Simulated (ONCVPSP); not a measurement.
What one change does to a pseudopotential (polonium, ONCV)

Po (Z = 84), optimised norm-conserving Vanderbilt (ONCV), made with ONCVPSP 4.0.1 (LDA (Perdew-Zunger), scalar-relativistic). Core [Kr] 4d10 4f14, reference 5s2 5p6 5d10 6s2 6p2 (charge +2). Waves: 5s+6s: rc 1.20 bohr, ncon 4, nbas 7, qcut 7.8 1/bohr, 2 projectors; 5p+6p: rc 1.80 bohr, ncon 4, nbas 7, qcut 6.5 1/bohr, 2 projectors; 5d: rc 1.20 bohr, ncon 4, nbas 8, qcut 11.4 1/bohr, local. Local part: the d channel. Core correction: polynomial model core, fcfact 0.5.

Change: d: qcut 7.7.

Cutoffs: the cutoffs (Ha) at which the residual kinetic energy of the hardest occupied pseudo-wave falls to 1 and 0.1 mHa per electron; they do not see the model core or the augmentation charge, which bear on the density cutoff. Errors are all-electron minus pseudo energies relative to the spin-unpolarised reference configuration.

Problem. How do hardness, ghosts and transferability respond?

Solution. The potential gets neither clearly harder nor softer (53 Ha and 97 Ha → 53 Ha and 97 Ha); the s channel sets the loose cutoff, while the largest relative change is in d, which becomes softer; the lowest positive-energy flag moves from none to p at 44.8 eV; of the 4 tests that both files solve, the error grows in 3 and shrinks in 0 by more than 15 % and 0.3 meV (median size 14.0 → 21.5 meV); the range in which the p phases agree narrows (upper end 3.3 → 0.9); neither file shows a bound ghost.

```tsv
quantity	base	changed
cutoff, loose	53 Ha	53 Ha
cutoff, tight	97 Ha	97 Ha
loose cutoff by channel	s 53 Ha, p 19 Ha, d 39 Ha	s 53 Ha, p 19 Ha, d 27 Ha
bound ghosts	none	none
GHOST(+) flags under 300 eV	none	p at 44.8 eV
error for 5s2 5p6 5d10 6s2 6p4, meV [ΔE -26.72 eV]	+14	+26
error for 5s2 5p6 5d10 6s2 6p3, meV [ΔE -17.28 eV]	+9.0	+15
error for 5s2 5p6 5d10 6s2 6p1, meV [ΔE 25.87 eV]	-14	-17
error for 5s2 5p5 5d10 6s2 6p4, meV [ΔE 87.17 eV]	-171	-156
s: phases at 1.22 bohr within 0.05 rad from the reference energy up to (Ha; the scan ends near 5)	to the end of the scan	to the end of the scan
p: phases at 1.83 bohr within 0.05 rad from the reference energy up to (Ha; the scan ends near 5)	3.3	0.9
d: phases at 1.22 bohr within 0.05 rad from the reference energy up to (Ha; the scan ends near 5)	to the end of the scan	to the end of the scan
rms error of d²Exc/dni dnj with the model core, mHa	0.75	0.74
```

The phases are scanned on a grid, which can step over a narrow ghost, so a range of agreement may be shorter than given.

Cost: two timed runs behind this took 5 s of wall time each, on one thread (processor not recorded).
